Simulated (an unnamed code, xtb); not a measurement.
One start relaxed at several levels (xtb for GFN2-xTB, else the unnamed code in def2-TZVP; the unnamed code runs restricted): C2H8OSi (intended: SMILES CO[SiH2]C), torsions set: C1-O2-Si3-C4 = -120 deg, H5-C1-O2-Si3 = -60 deg, O2-Si3-C4-H10 = -120 deg.

```xyz
12

C     -1.0593     1.5767    -0.5896
O      0.1887     1.2544    -0.0286
Si     0.5612    -0.3944    -0.4060
C      0.7660    -1.3745     1.1706
H     -1.0515     1.4540    -1.6962
H     -1.2717     2.6451    -0.3802
H     -1.8808     0.9824    -0.1299
H     -0.4983    -0.9987    -1.2300
H      1.8230    -0.4395    -1.1590
H      1.7896    -1.8003     1.2093
H      0.6099    -0.7072     2.0429
H      0.0232    -2.1978     1.1968
```
Charge 0, spin multiplicity 1.

Bonds are judged by distance (1.2 times the sum of covalent radii, 1.32 for bridging hydrogen, 1.5 where pieces are held stiffly; atoms across a flat four-ring of two O, N, S or halogen bridges, and doubly bridged s-block atoms, are not joined).

| level | first stationary point | lowering from it (kcal/mol) | final structure | point group | C–O bonds (Å) | C–Si bonds (Å) | O–Si bonds (Å) | lowest mode (cm⁻¹) | rough cost (core-s, shared machine) |
|---|---|---|---|---|---|---|---|---|---|
| GFN2-xTB | minimum | 0.0 | same bonds | Cs | 1.393 | 1.887 | 1.624 | 86 | - |
| PBE | minimum | 0.0 | same bonds | Cs | 1.424 | 1.867 | 1.665 | 79 | 400 |
| B3LYP (VWN5) | minimum | 0.0 | same bonds | Cs | ? | ? | ? | 78 | 600 |

Question: Estimate the withheld B3LYP (VWN5) entries.

Answer: 
- B3LYP (VWN5), C–O bonds (Å): 1.417
- B3LYP (VWN5), C–Si bonds (Å): 1.863
- B3LYP (VWN5), O–Si bonds (Å): 1.651
